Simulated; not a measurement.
Problem. All-electron atom: Sg0.5- in [Rn] 5f14 6d2.5 7s2 7p2 (fractional occupations, a model configuration). All-electron calculation, scalar-relativistic Kohn-Sham, SCAN, spin-unpolarised, spherical densities, finite nucleus; meta-GGA in the generalised Kohn-Sham scheme; Fermi nuclear charge, rms radius 5.97 fm (estimated from 0.836 A^(1/3) + 0.57 fm). Program: a radial shooting solver on a logarithmic mesh with Libxc functionals. Some entries of the table are withheld. Estimate them.

| orbital | occ. | eigenvalue (eV) | <1/r> (bohr^-1) | r(max) (bohr) |
|---|---|---|---|---|
| 1s | 2 | -165866.1 | 163.2 | 0.006074 |
| 2s | 2 | -32922.95 | 38.59 | 0.03811 |
| 2p | 6 | -25656.38 | 29.10 | 0.03431 |
| 3s | 2 | -8699.280 | 13.94 | 0.1093 |
| 3p | 6 | -6737.710 | 11.36 | 0.1160 |
| 3d | 10 | -5398.942 | 10.31 | 0.09583 |
| 4s | 2 | -2411.411 | 6.103 | 0.2424 |
| 4p | 6 | -1773.777 | 5.121 | (1) |
| 4d | 10 | (2) | 4.599 | (3) |
| 4f | 14 | -764.9261 | 4.248 | 0.2285 |
| 5s | 2 | -587.3155 | 2.851 | 0.4878 |
| 5p | 6 | -379.9694 | 2.387 | 0.5522 |
| 5d | 10 | -198.4756 | 2.026 | 0.6098 |
| 6s | 2 | -92.4832 | 1.234 | 1.002 |
| 6p | 6 | -43.0240 | 0.9408 | 1.220 |
| 5f | 14 | -32.5254 | 1.525 | 0.7016 |
| 7s | 2 | -7.5770 | 0.4481 | 2.443 |
| 6d | 2.5 | -5.2507 | 0.5988 | 1.667 |
| 7p | 2 | -0.5520 | 0.2681 | 3.735 |

Solution. 
(1) 4p r(max) (bohr): 0.2664
(2) 4d eigenvalue (eV): -1261.229
(3) 4d r(max) (bohr): 0.2690

The calculation behind this needed 0.25 s of wall time on one thread (processor not recorded).
